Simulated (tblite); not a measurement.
Compound: C₄H₆FNO.
SMILES with atom numbers: `[O:1]=[C:2]1[NH:3][CH2:4][CH2:5][C@@H:6]1[F:7]` (hydrogens: H8 on N3; H9, H10 on C4; H11, H12 on C5; H13 on C6)

Computed with GFN2-xTB (tblite), gas phase: Langevin dynamics at 300 K from the optimised GFN2-xTB geometry, time step 0.5 fs, friction 0.01 fs⁻¹, 2000 steps.

Start geometry:
```
atom  x, y, z in Å
O1      0.478    2.533    0.187
C2      0.208    1.361    0.131
N3     -1.023    0.815    0.138
C4     -1.067   -0.626    0.066
C5      0.339   -0.987   -0.434
C6      1.200    0.182    0.032
F7      1.702   -0.072    1.294
H8     -1.849    1.372    0.281
H9     -1.258   -1.058    1.056
H10    -1.850   -0.957   -0.619
H11     0.698   -1.928   -0.023
H12     0.358   -1.040   -1.522
H13     2.061    0.406   -0.603
```

The statistics below take the 31 frames saved every 25 fs from 250 to 1000 fs; their kinetic temperature (all 3N coordinates) averages 335 K.

**Question.** Give the mean, spread and extremes of the bond lengths.

**Answer.** 
```csv
bond,start (Å),mean (Å),standard deviation (Å),shortest (Å),longest (Å)
O1=C2,1.204,1.204,0.024,1.159,1.250
C2–N3,1.346,1.349,0.026,1.311,1.416
N3–C4,1.444,1.455,0.031,1.410,1.535
C4–C5,1.535,1.544,0.032,1.476,1.601
C5–C6,1.524,1.528,0.032,1.448,1.604
C6–F7,1.382,1.382,0.024,1.317,1.424
C2–C6,1.544,1.545,0.036,1.487,1.626
N3–H8,1.007,1.009,0.019,0.980,1.046
C4–H9,1.097,1.104,0.045,1.001,1.183
C4–H10,1.092,1.097,0.035,1.034,1.168
C5–H11,1.088,1.090,0.028,1.031,1.164
C5–H12,1.089,1.096,0.031,1.028,1.152
C6–H13,1.093,1.097,0.037,1.035,1.162
```

**Question.** Give the same statistics for bond angles, one of each kind among heavy atoms.

**Answer.** 
```
   angle  start (°)  mean (°)  standard deviation (°)  smallest (°)  largest (°)
O1–C2–N3      126.8     126.6                     3.6         120.5        136.2
O1–C2–C6      127.0     126.7                     3.8         117.5        133.9
N3–C2–C6      106.2     106.3                     2.5         100.5        111.3
C2–N3–C4      115.6     115.1                     2.4         109.7        118.7
N3–C4–C5      102.9     102.8                     2.9          98.4        109.0
C4–C5–C6      103.7     103.9                     3.2          98.9        112.4
C5–C6–F7      110.1     110.7                     3.8         104.5        118.2
C2–C6–C5      104.0     104.3                     2.7          98.4        110.8
C2–C6–F7      108.3     108.3                     5.1          95.4        117.6
```

The run is classical and short, so these are rough statistics of one trajectory.

What follows is the cost of the whole dynamics run. On an Intel Xeon 6975P-C with one thread, no GPU, shared host with 192 logical CPUs at a one-minute load of 6.9, this took 6.1 s and 0.18 GiB of memory at its peak.
